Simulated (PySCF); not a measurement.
Ag2 (SMILES [Ag][Ag]), singlet, geometry from GFN2-xTB (such geometries of metal compounds can be far from the true shape) (core potentials on Ag).

PySCF was given this input:
```python
from pyscf import gto, scf

mol = gto.M(
    atom='''
Ag   -0.00000000   -0.00000000   -1.29645102
Ag    0.00000000    0.00000000    1.29645102
''',
    basis='def2-svp',
    ecp={'Ag': 'def2-svp'},
    verbose=3,
)

mf = scf.RHF(mol)
mf.kernel()
mf.analyze()
```

Predict the nuclear repulsion energy from HF/def2-SVP in PySCF.

73.6754 Eh

Estimate the HOMO-LUMO gap that HF/def2-SVP returns for this input.

6.44 eV

Give the total energy at the level HF/def2-SVP.

-292.1821 Eh

Predict the dipole moment from HF/def2-SVP.

0.00 D

Give the HOMO energy at the level HF/def2-SVP.

-6.24 eV

What is the computed number of basis functions (HF/def2-SVP)?

62
